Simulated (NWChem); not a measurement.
# AlH2SCl2F; SMILES of its parts S.[F][Al]([Cl])[Cl]

```xyz
7

Al     0.1944    -0.2548     0.3942
F     -0.0017     0.0247     2.0238
Cl     1.9910     0.4372    -0.4653
Cl    -0.7216    -1.9473    -0.4493
S     -1.3839     1.5080    -0.3916
H     -0.6200     2.5637    -0.0255
H     -0.9472     1.5433    -1.6716
```
Atoms are numbered in this order, from 1.

All runs: NWChem. Pople sets run with spherical d functions. The geometry was optimised at PBE0/def2-SVP. Vzz is the largest principal value of the second derivative of the potential at the nucleus (NWChem prints the opposite sign); η is the asymmetry. Non-relativistic.

Problem. What does the run give for PBE0/6-31G*? Quantities: Vzz Al1 (a.u.); η Al1; Vzz Cl3 (a.u.); η Cl3; Vzz Cl4 (a.u.); η Cl4; Vzz S5 (a.u.); η S5.

Solution. The vzz Al1 (a.u.) comes out as 0.486, the η Al1 is 0.44 and the vzz Cl3 (a.u.) is 1.372. The η Cl3 is 0.14, the vzz Cl4 (a.u.) is 1.390 and the η Cl4 is 0.16. The vzz S5 (a.u.) is -1.910 and the η S5 comes out as 0.71.
